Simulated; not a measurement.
**Ligand exchange: C2H4Cl2Si2 + GaH2Cl → C2H5ClSi2 + GaHCl2**

Species: C2H4Cl2Si2 `Cl[SiH2]C#C[SiH2]Cl`, singlet; GaH2Cl `[Cl][GaH2]`, singlet; C2H5ClSi2 `[SiH3]C#C[SiH2]Cl`, singlet; GaHCl2 `[Cl][GaH][Cl]`, singlet. The partners trade Cl for H: Si–Cl and Ga–H bonds give way to Si–H and Ga–Cl.

Shapes, held fixed at every level: PBE0-D4/def2-TZVP. Programs: an electronic-structure code. Electronic energies: no zero-point or thermal term.

Estimate ΔE of this reaction.

The highest level, CCSD(T)/def2-TZVPP, gives ΔE = -31.0 kJ/mol; the levels span -44.2 to -25.8. The column of differences is taken from that level and isn't an error. No measured value is set beside it here. Relativity is left out for Ga unless named. Correlated rows may include outer-core shells of Ga, which these sets cover unevenly.

```json
{"level": "HF/def2-SVP", "kind": "Hartree–Fock", "ΔE (kJ/mol)": "-42.9", "less CCSD(T)/def2-TZVPP": "-11.9"}
{"level": "r2SCAN-D4/def2-TZVPP", "kind": "meta-GGA", "ΔE (kJ/mol)": "-28.9", "less CCSD(T)/def2-TZVPP": "+2.1"}
{"level": "B3LYP-D4/def2-TZVPP", "kind": "global hybrid", "ΔE (kJ/mol)": "-28.7", "less CCSD(T)/def2-TZVPP": "+2.3"}
{"level": "wB97M-V/def2-TZVPP", "kind": "range-separated hybrid", "ΔE (kJ/mol)": "-25.8", "less CCSD(T)/def2-TZVPP": "+5.2"}
{"level": "wB97X-V/def2-TZVPP", "kind": "range-separated hybrid", "ΔE (kJ/mol)": "-28.2", "less CCSD(T)/def2-TZVPP": "+2.8"}
{"level": "CCSD(T)/def2-SVP", "kind": "coupled cluster or CI", "ΔE (kJ/mol)": "-44.2", "less CCSD(T)/def2-TZVPP": "-13.2"}
{"level": "CCSD(T)/def2-TZVPP", "kind": "coupled cluster or CI", "ΔE (kJ/mol)": "-31.0", "less CCSD(T)/def2-TZVPP": "0.0"}
```

Timing: 26 timed runs behind this (inputs of 4 to 10 atoms) took 0.35 s to 5.1 min of wall time each (median 8.3 s), on 2 to 4 threads of Arm Neoverse V2 (where recorded), plus one NVIDIA H100 GPU for one of the runs. Some hosts and some GPUs were shared with other jobs. The program was a development build.
